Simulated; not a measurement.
Species: the protactinium ion Pa87+. Configuration: [He] 2s2.

All-electron calculation, scalar-relativistic Kohn-Sham, exchange-only LDA, spin-polarised, spherical densities, point nucleus. Program: a radial shooting solver on a logarithmic mesh with Libxc functionals.

Energy parts (hartree):
part                   energy
total             -11738.0002
kinetic            15460.1255
electron-nucleus  -27380.7155
Hartree              263.3886
exchange             -80.7988

Orbitals (lengths in bohr, moments of r in powers of bohr; <r^-3> diverges for s and p1/2; r(max) is where P^2 peaks):
orbital,occ.,eigenvalue (hartree),<r^-3>,r(max),<r^2>,<r>
1s,2,-4594.778,-,0.008267,0.0002677,0.01382
2s,2,-1155.994,-,0.04800,0.003751,0.05623

The highest occupied level is 2s at -31456 eV. Summed over all electrons, <r^2> = 0.008038 bohr^2, which gives a Langevin (diamagnetic) susceptibility term of -0.00637 x 10^-6 cm^3/mol. The density falls to 0.001 e/bohr^3 at r = 0.23 bohr.

Time and hardware: the calculation behind this took 0.04 s of wall time on one thread (processor not recorded).
